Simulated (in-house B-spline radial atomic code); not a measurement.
**The meitnerium ion Mt⁸⁺: [Xe] 4f13 5d10 5f14 6s2 6p6 6d1 8p1 (an excited or competing configuration)**

All numbers are computed (Dirac-Hartree-Fock, average of configuration; Fermi nucleus of rms radius 6.01962 fm) with a radial B-spline atomic code at the basis-set limit, not measured.

Effective charges: Z_r = [3n² - l(l+1)]/(2<r>) from the radius, Z_e = n√(-2ε) from the energy, and Slater's rules. Values are occupation-weighted means over j. An effective charge above Z reflects the relativistic contraction of the inner shells.

```tsv
shell	electrons	ε (eV)	<r> (bohr)	Z_r	Z_e	Slater
1s	2	-178970	0.01034	145.04	114.69	108.70
2s	2	-36235	0.04244	141.37	103.21	104.85
2p	6	-28983	0.0418	119.62	92.31	104.85
3s	2	-9855	0.112	120.54	80.74	97.75
3p	6	-7859.2	0.1191	104.96	72.10	97.75
3d	10	-6113.1	0.112	93.71	63.59	87.85
4s	2	-2929.5	0.2402	99.93	58.69	81.25
4p	6	-2261.6	0.2632	87.38	51.57	81.25
4d	10	-1612.4	0.2753	76.28	43.55	69.85
4f	13	-1070.5	0.2638	68.22	35.48	58.80
5s	2	-852.9	0.4792	78.25	39.59	52.20
5p	6	-625.97	0.5419	67.36	33.91	52.20
5d	10	-392.08	0.6198	55.66	26.84	38.85
6s	2	-250.11	0.9794	55.14	25.73	20.35
5f	14	-190.49	0.7389	42.63	18.71	27.45
6p	6	-181.2	1.157	45.82	21.90	20.35
6d	1	-117.37	1.465	34.81	17.62	10.00
8p	1	-48.182	3.792	25.05	15.05	9.00
```

The least bound orbital is 8p3/2 at -46.7 eV, and it is also the most diffuse (<r> = 3.906 bohr). The part-filled 4f shell lies below the filled 6p shell in orbital energy.

Spin-orbit splittings of the orbital energies (j = l + 1/2 above j = l - 1/2 when positive): 2p 9301 eV, 3p 2252 eV, 3d 395.7 eV, 4p 644.2 eV, 4d 107.9 eV, 4f 31.11 eV, 5p 180.6 eV, 5d 26.92 eV, 5f 5.5 eV, 6p 41.59 eV, 6d 3.888 eV, 8p 4.434 eV.

For the 1s electron the small component carries 19.2 % of the norm, the zero-frequency Breit interaction raises the level by 947.7 eV, self-energy by 733.9 eV, and vacuum polarisation lowers it by 244 eV.

Timing: the run behind this took 1.9 s of wall time on one thread (processor not recorded).
